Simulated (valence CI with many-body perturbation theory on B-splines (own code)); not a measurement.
From CI to CI+MBPT in Ac⁷⁴⁺

Calculated by relativistic CI+MBPT: five valence electrons over a frozen Dirac-Fock core [Ne], radial functions for each j: 9 s, 9 p, 8 d, 6 f, 3 g, 1 h, with the one-electron correlation potential Σ1 (screened to all orders), the two-electron term Σ2, the three-electron term Σ3, Breit, model QED; selected single and double excitations, second order for the rest (own B-spline code, finite nucleus).

The last digits are not significant, and no measured levels were compared; by estimate large intervals hold to a few tenths of a per cent, small ones and those within an open d or f shell to about a per cent. Among the levels kept, up to 620 cm⁻¹ of a level comes from second order outside the variational space, and about a tenth of that is noise between levels of different J, which matters for small intervals.

Each rung adds one term. CI alone is the Dirac-Coulomb CI over the frozen core; QED comes last and gives the full result, which names the levels. Energies are above (3s^2 3p1/2^2 3p3/2) J=3/2 on the same rung, in eV.

Levels are named by their leading jj configuration (3d3/2^4 stands for four electrons in 3d with j = 3/2), which in mixed levels can hold well under half, so a name can repeat and another be missing. Letters in brackets count levels of one name in rising energy.

| Level | CI alone | Σ1 | Σ2 | Σ3 | Breit | QED | Full |
| --- | --- | --- | --- | --- | --- | --- | --- |
| (3s^2 3p1/2^2 3d3/2) J=3/2 | 295.5 | -0.31 | -0.34 | -0.21 | -0.79 | -2.11 | 291.7 |
| (3s^2 3p1/2^2 3d5/2) J=5/2 | 508.4 | -0.05 | -0.53 | -0.31 | -5.44 | -1.64 | 500.4 |
| (3s^2 3p1/2 3p3/2^2) J=3/2 | 867.5 | +0.32 | +0.32 | +0.01 | -9.87 | +0.54 | 858.9 |
| (3s^2 3p1/2 3p3/2^2) J=5/2 | 882.9 | +0.32 | +0.28 | -0.02 | -11.02 | +0.53 | 872.9 |
| (3s^2 3p1/2 3p3/2^2) J=1/2 | 901.2 | +0.32 | +0.23 | -0.05 | -9.51 | +0.52 | 892.7 |
| (3s 3p1/2^2 3p3/2^2) J=5/2 | 1107.3 | 0.00 | +0.12 | +0.13 | -3.35 | -7.78 | 1096.4 |
| (3s 3p1/2^2 3p3/2^2) J=3/2 | 1139.9 | +0.01 | -0.05 | +0.03 | -6.09 | -4.98 | 1128.9 |
| (3s 3p1/2^2 3p3/2^2) J=1/2 | 1145.4 | 0.00 | -0.01 | +0.06 | -3.32 | -6.71 | 1135.4 |
| (3s^2 3p1/2 3p3/2 3d3/2) J=5/2 [a] | 1159.8 | +0.02 | -0.03 | -0.15 | -11.88 | -1.63 | 1146.2 |
| (3s^2 3p1/2 3p3/2 3d3/2) J=1/2 [a] | 1163.4 | +0.02 | -0.04 | -0.15 | -10.21 | -1.85 | 1151.2 |
| (3s^2 3p1/2 3p3/2 3d3/2) J=3/2 [a] | 1165.6 | +0.02 | -0.12 | -0.14 | -10.02 | -2.66 | 1152.7 |
| (3s^2 3p1/2 3p3/2 3d3/2) J=7/2 | 1176.1 | +0.02 | -0.02 | -0.20 | -13.17 | -1.56 | 1161.2 |
| (3s^2 3p1/2 3p3/2 3d3/2) J=5/2 [b] | 1214.7 | +0.02 | -0.56 | -0.32 | -11.17 | -1.84 | 1200.8 |
| (3s^2 3p1/2 3p3/2 3d3/2) J=1/2 [b] | 1229.6 | +0.02 | -0.74 | -0.31 | -8.98 | -2.73 | 1216.9 |
| (3s^2 3p1/2 3p3/2 3d3/2) J=3/2 [b] | 1233.8 | +0.01 | -0.98 | -0.30 | -8.35 | -3.70 | 1220.5 |
| (3s^2 3p1/2 3p3/2 3d5/2) J=7/2 [a] | 1353.7 | +0.27 | +0.02 | -0.16 | -15.38 | -1.09 | 1337.3 |
| (3s^2 3p1/2 3p3/2 3d5/2) J=9/2 | 1371.5 | +0.27 | +0.02 | -0.23 | -17.49 | -1.09 | 1353.0 |
| (3s^2 3p1/2 3p3/2 3d5/2) J=3/2 [a] | 1371.1 | +0.27 | -0.22 | -0.22 | -14.96 | -1.16 | 1354.8 |
| (3s^2 3p1/2 3p3/2 3d5/2) J=5/2 [a] | 1376.5 | +0.27 | -0.17 | -0.25 | -16.14 | -1.11 | 1359.0 |

The middle columns are the shifts that each term adds.

Problem. How does the ionisation energy move along the ladder, and which term matters most?

Solution. CI alone 9455.6, + Σ1 9456.6, + Σ2 9456.8, + Σ3 9456.3, + Breit 9446.8, + QED 9445.1 eV. The largest step is Breit, -9.5 eV. NIST lists 9440 ± 90 eV (theoretical).

Cost: the calculation behind this took 2.8 min (wall time) on one thread of Intel Xeon Platinum 8488C (Sapphire Rapids). The host was shared with other jobs.
